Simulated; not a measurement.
Consider the ligand exchange at the Si–C bond: `COC[SiH2]O` + `[NH2][GeH2][OH]` → `O[SiH2][NH][GeH2][OH]` + `COC`.

Isolated molecules relaxed with PBE0-D4/def2-TZVP; ΔE leaves out vibrations. CBS: MP2 limit from def2 TZ/QZ plus the TZ coupled-cluster correction, frozen cores. Functionals use def2-TZVPP. B3LYP here is the variant with VWN-RPA as its local correlation; programs differ in this. For Ge outer-core shells are correlated without core-valence functions, which leaves a few kJ/mol of doubt a bond. Scalar relativity is left out up to krypton. One conformer a species, not always the lowest.

```tsv
level	ΔE (kJ/mol)	difference from CCSD(T)/CBS
PBE-D4	-95.0	10.3
r2SCAN-D4	-102.7	2.6
PBE0-D4	-100.3	5.0
B3LYP-D4	-105.2	0.1
ωB97X-V	-102.9	2.4
ωB97M-V	-103.7	1.6
B2PLYP	-106.2	-0.9
PBE	-93.3	12.0
r2SCAN	-102.4	2.9
PBE0	-98.9	6.4
B3LYP	-102.4	2.9
HF/def2-TZVPP	-113.5	-8.2
MP2/def2-TZVPP	-110.2	-4.9
SCS-MP2/def2-TZVPP	-109.6	-4.3
CCSD/def2-TZVPP	-107.4	-2.1
CCSD(T)/def2-TZVPP	-106.7	-1.4
HF/def2-QZVPP	-113.8	-8.5
MP2/def2-QZVPP	-109.5	-4.2
SCS-MP2/def2-QZVPP	-108.9	-3.6
HF/CBS(def2)	-113.8	-8.5
MP2/CBS(def2)	-108.8	-3.5
CCSD/CBS(def2)	-106.0	-0.7
CCSD(T)/CBS	-105.3	0
```

Largest T1 diagnostic among the species: 0.012.

From PBE to PBE0 (25 % exact exchange), in def2-TZVPP and without D4, ΔE moves by −5.6 kJ/mol. In def2-TZVPP, CCSD(T) changes the Hartree–Fock value by +6.8 kJ/mol (the triples alone add +0.7 kJ/mol) and MP2 changes it by +3.3 kJ/mol.

CCSD(T)/CBS has its own doubt, a few kJ/mol and more with outer-core shells, so smaller differences from it don't rank the levels.

Wall-clock times of runs on species here (8 to 13 atoms): PBE-D4/def2-TZVPP single point (4 runs), 1.1 to 2.8 s each on 2 to 4 threads, plus one NVIDIA H100 GPU for one of the runs; PBE0-D4/def2-TZVP vibrational analysis (3 runs), 36 s to 2.7 min each on 2 to 4 threads. They ran on various AMD EPYC and Arm Neoverse processors. The hosts and some GPUs were shared, and the program was a development build.
